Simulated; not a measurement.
Reactions of CH$_{9}$NOSi$_{2}$, SMILES `N[SiH2]OC[SiH3]`.

Program: an electronic-structure code. Geometries: PBE0-D4/def2-TZVP. ΔE: electronic, gas phase. CCSD(T)/CBS is the MP2 limit (def2-TZVPP, def2-QZVPP) plus CCSD(T) − MP2 in def2-TZVPP, frozen cores. This one scheme is used for every species. For Ga outer-core shells are correlated without core-valence functions, which leaves a few kJ/mol of doubt a bond. Scalar relativity is left out up to krypton. One conformer a species, not always the lowest.

Problem. Order these by ΔE at CCSD(T)/CBS, lowest first. (Best estimate.)
A. `N[SiH2]OC[SiH3]` + `OCS` → `OCS[SiH3]` + `CO[SiH2]N`
B. `N[SiH2]OC[SiH3]` + `N=C(N)O` → `N=C(N)O[SiH3]` + `CO[SiH2]N`
C. `N[SiH2]OC[SiH3]` + `N=CC=O` → `N=C[SiH2]N` + `O=COC[SiH3]`
D. `N[SiH2]OC[SiH3]` + `OBS` → `OBS[SiH3]` + `CO[SiH2]N`
E. `N[SiH2]OC[SiH3]` + `C=C[Si](N)(O)Cl` → `[SiH3]CO[SiH2]Cl` + `C=C[Si](N)(N)O`
F. `N[SiH2]OC[SiH3]` + `C=CCN` → `C=C[SiH2]N` + `NCOC[SiH3]`
G. `N[SiH2]OC[SiH3]` + `CB(F)F` → `FB(F)C[SiH3]` + `CO[SiH2]N`
H. `N[SiH2]OC[SiH3]` + `[NH2][GaH2]` → `[NH2][GaH][SiH3]` + `CO[SiH2]N`

Solution. B (-100.3 kJ/mol), A (-80.8 kJ/mol), D (-70.5 kJ/mol), H (-41.3 kJ/mol), G (-23.6 kJ/mol), E (-5.1 kJ/mol), C (+67.1 kJ/mol), F (+120.6 kJ/mol).

Largest T1 diagnostic: 0.015, for `O=COC[SiH3]`.

Wall times of runs on species here: PBE0-D4/def2-TZVP vibrational analysis (13 runs), 11 s to 5.3 min each. They ran on 2 to 4 threads of various AMD EPYC, Arm Neoverse and Intel Xeon processors (where recorded). Some shared hosts; development build.
